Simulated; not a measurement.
Results of a calculation; reference values are marked as such.
All-electron atom: Tb+ in [Xe] 4f9 6s1. Code: a radial shooting solver on a logarithmic mesh with Libxc functionals. Model: Dirac Kohn-Sham, PBE, spin-unpolarised, spherical densities, finite nucleus; open shells are shared between the two j in proportion to 2j + 1; Fermi nuclear charge, rms radius 5.06 fm.

Unscreened Slater integrals over Kohn-Sham orbitals (eV). Large and small components are both included.

integral,value
"F0(6s1/2,6s1/2)",6.5128
"F0(6s1/2,4f7/2)",8.4550
"G3(6s1/2,4f7/2)",0.34479
"F0(6s1/2,4f5/2)",8.4662
"G3(6s1/2,4f5/2)",0.33090
"F0(6s1/2,5p3/2)",8.0832
"G1(6s1/2,5p3/2)",0.67719
"F0(4f7/2,4f7/2)",28.435
"F2(4f7/2,4f7/2)",13.030
"F4(4f7/2,4f7/2)",8.0873
"F6(4f7/2,4f7/2)",5.7944
"F0(4f7/2,4f5/2)",28.703
"F2(4f7/2,4f5/2)",13.172
"F4(4f7/2,4f5/2)",8.1792
"G2(4f7/2,4f5/2)",13.143
"G4(4f7/2,4f5/2)",8.1620
"G6(4f7/2,4f5/2)",5.8491
"F0(4f7/2,5p3/2)",18.224
"F2(4f7/2,5p3/2)",6.2902
"G2(4f7/2,5p3/2)",3.5205
"G4(4f7/2,5p3/2)",2.6443
"F0(4f5/2,4f5/2)",28.975
"F2(4f5/2,4f5/2)",13.320
"F4(4f5/2,4f5/2)",8.2746
"F0(4f5/2,5p3/2)",18.303
"F2(4f5/2,5p3/2)",6.2469
"G2(4f5/2,5p3/2)",3.4347
"G4(4f5/2,5p3/2)",2.5910
"F0(5p3/2,5p3/2)",15.316
"F2(5p3/2,5p3/2)",8.2091

Timing: the calculation behind this took 0.23 s of wall time on one thread of Arm Neoverse N1. The host was shared, so the time is rough.
